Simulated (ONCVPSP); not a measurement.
## Configuration tests for V (Z = 23) (ONCV)

```json
{
 "Element": "V (Z = 23)",
 "Generator": "ONCVPSP 4.0.1",
 "Type": "optimised norm-conserving Vanderbilt (ONCV)",
 "Functional": "PBE",
 "Relativity": "scalar-relativistic",
 "Frozen core": "[Ne]",
 "Valence charge": "13",
 "Reference configuration": "3s2 3p6 3d3 4s2",
 "Partial waves": "3s+4s: rc 1.25 bohr, ncon 4, nbas 8, qcut 12.8 1/bohr, 2 projectors; 3p: rc 1.10 bohr, ncon 4, nbas 7, qcut 8.2 1/bohr, 2 projectors, debl 4 Ha; 3d: rc 1.35 bohr, ncon 4, nbas 9, qcut 11.2 1/bohr, 2 projectors, debl 3.6 Ha",
 "Local potential": "polynomial inside 0.85 bohr (lpopt 5, dvloc0 0 Ha)",
 "Core correction": "Teter function, fcfact 5.75, rcfact 1.65"
}
```

Energies are relative to the spin-unpolarised reference configuration 3s2 3p6 3d3 4s2; without spin polarisation the order of configurations can differ from experiment.

```
valence configuration  charge  ΔE all-electron (eV)  error AE − PS (meV)
      3s2 3p6 3d3 4s1      +1                 7.735                 -0.3
      3s2 3p6 3d3 4s0      +2                22.031                 -0.3
      3s2 3p6 3d2 4s0      +3                50.928                 +9.3
      3s2 3p6 3d4 4s0      +1                 7.197                 +6.7
```

Levels in the configuration 3s2 3p6 3d4 4s0:

| level | all-electron (eV) | pseudo (eV) |
| --- | --- | --- |
| 3s | -73.184 | -73.177 |
| 3p | -47.182 | -47.168 |
| 3d | -8.988 | -8.992 |

The ONCVPSP run behind this took 5.1 s of wall time on one thread (processor not recorded). Launch command: `oncvpsp.x < V.dat > V.out`.
